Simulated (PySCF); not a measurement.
## Radial density of Po (polonium, neutral)

UHF, [Xe] 4f14 5d10 6s1 6p5, 6s spin antiparallel (an excited configuration). All numbers are calculated (PySCF 2.14, a scalar-relativistic core potential, in aug-cc-pVTZ-PP with one added diffuse shell each of d, f type with ECP60MDF (6s5p5d3f, 67 functions)). This is the valence pseudo-density: the core potential removes the inner electrons and smooths the orbitals near the nucleus.

```tsv
r (bohr)	4πr²ρ (e/bohr)	4πr²(ρα − ρβ)
0.00563	2.283e-05	0.0000
0.00948	5.840e-05	0.0000
0.0159	0.0001282	0.0000
0.0268	0.0002173	0.0000
0.0451	0.0003047	0.0000
0.0758	0.0004131	0.0000
0.128	0.001812	0.0000
0.215	0.02329	-0.0003
0.361	0.6668	-0.0134
0.607	12.44	-0.1252
1.02	20.46	0.0262
1.72	5.641	-0.5215
2.89	2.161	0.1415
4.86	0.2923	0.1080
8.17	0.005102	0.0030
```

Energies and moments cover only the electrons outside the core potential. Spin-orbit coupling, absent here, splits the open shell strongly. With the s spin flipped the determinant is a mixture of two multiplicities, not a spectroscopic state.
